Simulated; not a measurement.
Fr2+, 85 electrons, occupied as [Hg] 6p5 (the NIST ground configuration).

Calculated with a radial shooting solver on a logarithmic mesh with Libxc functionals: Dirac Kohn-Sham, PBE, spin-unpolarised, spherical densities, finite nucleus; open shells fill j = l - 1/2 first; Fermi nuclear charge, rms radius 5.6951 fm.

Energy parts (Ry):
part                        energy
total                  -48634.9634
kinetic                 57898.7794
electron-nucleus      -124010.4614
Hartree                 18341.4874
exchange-correlation     -864.7688

Orbitals (lengths in bohr, moments of r in powers of bohr; <r^-3> diverges for s and p1/2):
orbital	occ.	eigenvalue (Ry)	<r^-3>	<r^4>
1s1/2	2	-7431.941	-	2.628e-07
2s1/2	2	-1359.292	-	0.00003665
2p1/2	2	-1309.210	-	0.00002126
2p3/2	4	-1095.420	28870	0.00003694
3s1/2	2	-336.1186	-	0.001311
3p1/2	2	-313.1943	-	0.001122
3p3/2	4	-264.6853	6991	0.001681
3d3/2	4	-227.3121	1236	0.001082
3d5/2	6	-217.2020	980.7	0.001217
4s1/2	2	-82.18201	-	0.02757
4p1/2	2	-72.00097	-	0.02852
4p3/2	4	-59.72996	1782	0.04155
4d3/2	4	-43.21713	291.0	0.04555
4d5/2	6	-40.93355	225.1	0.05074
4f5/2	6	-19.34902	52.91	0.06262
4f7/2	8	-18.78898	49.85	0.06615
5s1/2	2	-17.37572	-	0.5629
5p1/2	2	-13.63286	-	0.7088
5p3/2	4	-11.00386	378.8	1.057
5d3/2	4	-5.58947	47.55	2.160
5d5/2	6	-5.22371	36.17	2.458
6s1/2	2	-3.19130	-	16.62
6p1/2	2	-2.22901	-	29.28
6p3/2	3	-1.85961	51.86	46.06

The highest occupied level is 6p3/2 at -25.301 eV. For comparison, the ionisation energy in NIST's Atomic Spectra Database is 34 eV (semi-empirical). In exact Kohn-Sham theory the highest level is minus the ionisation energy, but local and semilocal functionals leave it too shallow, through self-interaction and a potential that decays too fast; potentials with the right tail come closer.

Beside tabulated values, note that spin-unpolarised runs miss the spin-polarisation part of the exchange energy of open shells.

Timing: the run behind this took 0.18 s of wall time on one thread (processor not recorded).
